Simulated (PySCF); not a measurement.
**No⁸³⁺: ionisation energy**

No⁸³⁺ [Ar] 3d1 [3d3/2^1, M_J = 3/2] → No⁸⁴⁺ [Ar], as a difference of total energies. All numbers are calculated (PySCF 2.14, the two-component X2C-1e Hamiltonian, in an uncontracted even-tempered set (14 s from 36 bohr⁻², ratio 2.8; 13 p from 46 bohr⁻², ratio 2.8; 8 d from 46 bohr⁻², ratio 2.8; 3 f from 140 bohr⁻², ratio 3)). Correlated levels: [Ne] frozen; the 68 highest virtual spinors dropped. "Screened" scales the spin-orbit matrix elements by Boettger's factors to mimic the two-electron term; Breit and QED terms are absent.

```json
{"method": "GHF (spin-free)", "ionisation energy (eV)": "11641.4"}
{"method": "GMP2 (spin-free)", "ionisation energy (eV)": "11641.1"}
{"method": "GHF (screened spin-orbit)", "ionisation energy (eV)": "11847.1"}
{"method": "GMP2 (screened spin-orbit)", "ionisation energy (eV)": "11847.0"}
```

Breit and QED terms and the two-electron picture change are absent.

The spin-free rows lack the spin-orbit shift.

For comparison: 11840 ± 190 eV (theoretical estimate listed by NIST; NIST Atomic Spectra Database, ionization energies).
